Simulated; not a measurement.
Reactions of `CBO[SiH2]F`.

Computed with an electronic-structure code on PBE0-D4/def2-TZVP structures; ΔE is electronic, products minus reactants. CCSD(T)/CBS is the MP2 limit (def2-TZVPP, def2-QZVPP) plus CCSD(T) − MP2 in def2-TZVPP, frozen cores. This one scheme is used for every species. DFT in def2-TZVPP. B3LYP here is the variant with VWN-RPA as its local correlation; programs differ in this. For Ge outer-core shells are correlated without core-valence functions, which leaves a few kJ/mol of doubt a bond. Scalar relativity is left out up to krypton. One conformer a species, not always the lowest. Close contacts that the SMILES don't draw, and that count in the energies: F···Al 2.07 Å in `C[CH]([AlH2])[SiH2]F`.

```tsv
reaction	CCSD(T)/CBS(def2) (eV)
`CBO[SiH2]F` + `C[CH2][AlH2]` → `C[CH]([AlH2])[SiH2]F` + `CBO`	0.74
`CBO[SiH2]F` + `B1C=C1` → `CBC1=CB1` + `O[SiH2]F`	0.89
`CBO[SiH2]F` + `[NH]1[AlH][SiH2]1` → `BO[SiH2]F` + `C[N]1[AlH][SiH2]1`	?
`CBO[SiH2]F` + H₂ → `BO[SiH2]F` + CH₄	-0.13
`CBO[SiH2]F` + SiH₄ → `CBO[SiH2][SiH3]` + H–F	?
`CBO[SiH2]F` + `BN[SiH3]` → `BN([SiH3])[SiH2]F` + `CBO`	0.46
`CBO[SiH2]F` → `FBOC[SiH3]`	?
`CBO[SiH2]F` + `CC=O` → `F[SiH3]` + `CBOC(C)=O`	1.12
`CBO[SiH2]F` + H₂S → `F[SiH2]OBS` + CH₄	-0.76
`CBO[SiH2]F` + `[SiH3][N]([SiH3])[GeH3]` → `CBN([SiH3])[SiH3]` + `F[SiH2][O][GeH3]`	-0.03
```

Task: Fill in the missing values. (An estimate is asked.)

Result: the program gave: `CBO[SiH2]F` + `[NH]1[AlH][SiH2]1` → `BO[SiH2]F` + `C[N]1[AlH][SiH2]1`: +0.91 eV; `CBO[SiH2]F` + SiH₄ → `CBO[SiH2][SiH3]` + H–F: +1.66 eV; `CBO[SiH2]F` → `FBOC[SiH3]`: +2.15 eV.

Largest T1 diagnostic: 0.015, for `[NH]1[AlH][SiH2]1`.

Wall times of runs on species here (2 to 15 atoms): PBE0-D4/def2-TZVPP single point (26 runs), 0.05 to 9.5 s each on 2 to 4 threads, plus one NVIDIA H100 GPU for one of the runs; PBE0-D4/def2-TZVP vibrational analysis (22 runs), 0.15 s to 4.1 min each on 2 to 4 threads, plus one NVIDIA H100 GPU for one of the runs. They ran on various AMD EPYC, Arm Neoverse and Intel Xeon processors (where recorded). Some hosts and some GPUs were shared, and the program was a development build.
